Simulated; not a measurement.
Consider the formal exchange of groups at a B–B bond: `BB(O)S` + `NC/N=C/S` → `OB(S)S` + `B/C=N/CN`.

Gas-phase electronic energies from the program, PBE0-D4/def2-TZVP geometries. CCSD(T)/CBS adds triple-zeta CCSD(T) − MP2 to the extrapolated MP2 energy (def2 sets, frozen cores). This one scheme is used for every species. Double bonds are as drawn, so ΔE can hold a change between cis and trans. Functionals use def2-TZVPP. One conformer a species, not always the lowest.

**Question.** Is it downhill or uphill in electronic energy at CCSD(T)/CBS, and by how much? (An estimate is asked.)

**Answer.** Computed: Downhill: ΔE = -108.3 kJ/mol.

**Question.** What do these levels give: ωB97M-V, PBE0, HF/def2-TZVPP, SCS-MP2/def2-TZVPP, HF/def2-QZVPP, CCSD/CBS(def2)? (An estimate is asked.)

**Answer.** The program gave: ωB97M-V -109.1, PBE0 -101.3, HF/def2-TZVPP -110.8, SCS-MP2/def2-TZVPP -109.2, HF/def2-QZVPP -109.5, CCSD/CBS(def2) -108.6 kJ/mol.

Largest T1 diagnostic among the species: 0.014.

From PBE to PBE0 (25 % exact exchange), in def2-TZVPP and without D4, ΔE moves by −6.9 kJ/mol.

Wall times of runs on species here (7 to 12 atoms): PBE0-D4/def2-TZVPP single point (4 runs), 2.1 to 3.8 s each; PBE0-D4/def2-TZVP vibrational analysis (2 runs), 87 s to 2.1 min each. They ran on 2 to 4 threads of various AMD EPYC and Arm Neoverse processors (where recorded). Some hosts were shared, so the times are rough. The program was a development build.
